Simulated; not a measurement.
Reactions of C₃H₈BFO (`CCOB(C)F`).

Calculated with an electronic-structure code (gas phase, PBE0-D4/def2-TZVP geometries, no zero-point term in ΔE). CCSD(T)/CBS adds triple-zeta CCSD(T) − MP2 to the extrapolated MP2 energy (def2 sets, frozen cores). This one scheme is used for every species, atoms too. No spin–orbit coupling; open shells (•) take unrestricted orbitals. Spin–orbit coupling would lower the free atoms: a little for B, C, F, O. Bonds to Se, Zn are less sure, by a few kJ/mol each and by 10 to 20 or more in all where they break to atoms, as the def2 sets lack core-valence functions. Scalar relativity is left out up to krypton. Each species was taken in one conformer, which may not be the lowest.

```json
{"reaction": "`CCOB(C)F` + HCl → `CCOB(F)Cl` + CH₄", "HF/CBS(def2) (eV)": "-0.81", "CCSD(T)/CBS(def2) (eV)": "-0.78"}
{"reaction": "`CCOB(C)F` + H₂O → `CB(O)F` + `CCO`", "HF/CBS(def2) (eV)": "-0.02", "CCSD(T)/CBS(def2) (eV)": "0.08"}
{"reaction": "`CCOB(C)F` + H₂ → `COB(C)F` + CH₄", "HF/CBS(def2) (eV)": "-0.67", "CCSD(T)/CBS(def2) (eV)": "-0.50"}
{"reaction": "`CCOB(C)F` + H–F → `CCOB(F)F` + CH₄", "HF/CBS(def2) (eV)": "-1.64", "CCSD(T)/CBS(def2) (eV)": "-1.34"}
{"reaction": "`CCOB(C)F` + `C[SeH]` → `C[Se]B(C)F` + `CCO`", "HF/CBS(def2) (eV)": "1.07", "CCSD(T)/CBS(def2) (eV)": "0.82"}
{"reaction": "`CCOB(C)F` + `O[CH2][ZnH]` → `CO[CH2][ZnH]` + `COB(C)F`", "HF/CBS(def2) (eV)": "0.40", "CCSD(T)/CBS(def2) (eV)": "0.50"}
{"reaction": "`CCOB(C)F` + H₂ → `CCOBF` + CH₄", "HF/CBS(def2) (eV)": "-0.37", "CCSD(T)/CBS(def2) (eV)": "-0.16"}
{"reaction": "`CCOB(C)F` + H–F → `CB(F)F` + `CCO`", "HF/CBS(def2) (eV)": "-0.23", "CCSD(T)/CBS(def2) (eV)": "-0.05"}
{"reaction": "`CCOB(C)F` + `C=CS` → `C/C=C/S` + `CCOBF`", "HF/CBS(def2) (eV)": "0.42", "CCSD(T)/CBS(def2) (eV)": "0.44"}
{"reaction": "`CCOB(C)F` → B• + 3 C• + F• + 8 H• + O•", "HF/CBS(def2) (eV)": "45.65", "CCSD(T)/CBS(def2) (eV)": "60.02"}
```

Largest T1 diagnostic: 0.014, for `O[CH2][ZnH]`.

Wall-clock times of runs on species here (2 to 14 atoms): PBE0-D4/def2-TZVP relaxation (19 runs), 0.15 to 57 s each on 2 to 4 threads, plus one NVIDIA H100 GPU for one of the runs; PBE0-D4/def2-TZVP vibrational analysis (18 runs), 0.15 s to 5.4 min each on 2 to 4 threads. They ran on various AMD EPYC, Arm Neoverse and Intel Xeon processors (where recorded). Some hosts and some GPUs were shared, and the program was a development build.
